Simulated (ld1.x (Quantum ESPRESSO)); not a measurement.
# Bk (Z = 97): what ld1.x (Quantum ESPRESSO) 7.5 does with a changed input

Command:

```bash
ld1.x < Bk.in > Bk.out
```

Input:

```
&input
   title='Bk', zed=97., rel=1, dft='PBE', iswitch=3,
   config='[Rn] 5f8 6d2 7s1 7p0',
   nld=3, rlderiv=4.50, eminld=-6.0, emaxld=5.0, deld=0.02
 /
 &inputp
   pseudotype=1, tm=.true., lloc=0,
   nlcc=.true., rcore=1.45,
   file_pseudopw='Bk.UPF', file_wfcaegen='ae.wfc', file_wfcncgen='nc.wfc', file_beta='beta', file_chi='chi'
 /
3
6P  2  1   6.00   0.00  2.40  2.40  0.0
6D  3  2   2.00   0.00  4.15  4.15  0.0
6S  1  0   2.00   0.00  1.55  1.55  0.0
 &test
   configts(1)='6s2 6p6 6d2 7s1 7p0'
 /
```

This is an input that runs to its end, with one change: pseudotype changed from 2 to 1. The unchanged file is no sound one. ld1.x takes every shell without a wave as core, so the model core holds the 7s electrons as well and exchange and correlation see them twice. This cancels in the reference configuration, but the file is broken for other ones, and its errors say nothing about a proper core correction.

**Question.** How does the run end?

**Answer.** The program runs through. The occupied levels of the test differ from the all-electron ones by at most 0.01017 Ry (unchanged input: 0.01017 Ry).

```
     n l     nl             e AE (Ry)        e PS (Ry)    De AE-PS (Ry)
     1 0     6S   1( 2.00)       -4.21525       -4.21527        0.00002
     2 1     6P   1( 6.00)       -1.90239       -1.90239        0.00000
     3 2     6D   1( 2.00)       -0.11641       -0.11641        0.00000
     2 0     7S   1( 1.00)       -0.32210       -0.33228        0.01017  !
     3 1     7P   1( 0.00)       -0.07875       -0.07875        0.00000

     eps = 6.8E-15  iter = 15

     Etot =  -64154.385459 Ry,  -32077.192729 Ha, -872864.881045 eV
     Etotps =   -84.022130 Ry,     -42.011065 Ha,   -1143.179319 eV

     Ekin =      19.417019 Ry,       9.708510 Ha,     264.182007 eV
     Encl =    -139.562720 Ry,     -69.781360 Ha,   -1898.847544 eV
     Ehrt =      55.012629 Ry,      27.506314 Ha,     748.484946 eV
     Ecxc =     -22.784287 Ry,     -11.392143 Ha,    -309.996015 eV
     (Ecc =     -10.058189 Ry,      -5.029094 Ha,    -136.848631 eV)
     Epseu=       3.895229 Ry,       1.947614 Ha,      52.997287 eV

     ---------------------- End of pseudopotential test ----------------------
```

Run times: of two timed runs behind this, the shorter took 0.69 s of wall time and the longer 3.7 s, on one thread (processor not recorded).
